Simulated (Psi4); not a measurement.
Psi4 was given this input:
```
memory 2 GB

molecule mol {
0 1
C    -0.014757    0.011163   -1.162762
C     0.003475   -0.002628    0.273792
N     0.017974   -0.013596    1.416241
H    -0.009997    1.041350   -1.516885
H     0.865048   -0.506705   -1.542852
H    -0.913176   -0.490678   -1.520130
}

set {
  basis def2-tzvpd
  reference rks
}

energy('cam-b3lyp')
print_variables()
```

### Question
What does this run give for the number of basis functions, total energy, dipole moment?

### Answer

| Quantity | Result |
|---|---|
| number of basis functions | 138 |
| total energy | -132.7367 Eh |
| dipole moment | 4.06 D |
